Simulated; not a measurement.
Predict a relaxed structure of mer-Ir(salicylaldiminate)3 (C₂₁H₁₈IrN₃O₃), charge 0, singlet, at PBE-D4/def2-SVP.


```xyz
46

C    -2.398    1.564   -1.179
C    -2.963    2.133   -2.364
C    -4.165    2.827   -2.342
C    -4.885    3.000   -1.133
C    -4.365    2.463    0.035
C    -3.132    1.742    0.061
C    -2.708    1.234    1.335
C     2.225    0.190   -1.503
C     3.103   -0.402   -2.467
C     4.240    0.250   -2.919
C     4.582    1.540   -2.438
C     3.756    2.141   -1.501
C     2.577    1.507   -1.007
C     1.812    2.227   -0.033
C     0.849   -2.027    2.038
C     1.715   -2.426    3.105
C     1.774   -3.741    3.548
C     0.972   -4.746    2.955
C     0.122   -4.392    1.917
C     0.026   -3.054    1.432
C    -0.895   -2.823    0.353
Ir   -0.234    0.072    0.217
N    -1.610    0.556    1.569
N     0.714    1.825    0.557
N    -1.144   -1.673   -0.214
O    -1.267    0.920   -1.318
O     1.176   -0.500   -1.152
O     0.871   -0.759    1.709
H    -2.395    1.994   -3.295
H    -4.562    3.248   -3.279
H    -5.837    3.549   -1.122
H    -4.908    2.587    0.986
H    -3.378    1.436    2.193
H    -1.459    0.260    2.543
H     2.828   -1.402   -2.834
H     4.886   -0.243   -3.662
H     5.485    2.052   -2.802
H     4.003    3.143   -1.112
H     2.202    3.225    0.246
H     0.315    2.490    1.229
H     2.338   -1.640    3.555
H     2.458   -4.002    4.371
H     1.025   -5.786    3.307
H    -0.509   -5.159    1.438
H    -1.437   -3.713   -0.023
H    -1.805   -1.687   -1.001
```
The metal has 6 neighbours: N 1.99 Å, N 2.02 Å, N 2.01 Å, O 2.04 Å, O 2.05 Å, O 2.03 Å. This is one stationary point.

In the def2 sets Ir takes a core potential; there is no spin–orbit coupling. Single mean-field runs in def2-SVP are fitted with def2-universal-jkfit. The restricted singlet is unstable towards broken spin symmetry in Hartree–Fock (as tested in another run); at PBE-D4/def2-SVP this wasn't settled.

Run time: the PBE-D4/def2-SVP relaxation behind this (46 atoms in its input) needed 22 s of wall time on one NVIDIA H100 GPU, with 4 threads of AMD EPYC 7R13. The command was `dft run in.yaml --threads 4 --pin off --events-out ev --progress --plain --max-ram 66560MiB --backend cuda --devices 0, --max-vram 37GiB`. The host and GPU were shared with other jobs. The program was a development build.
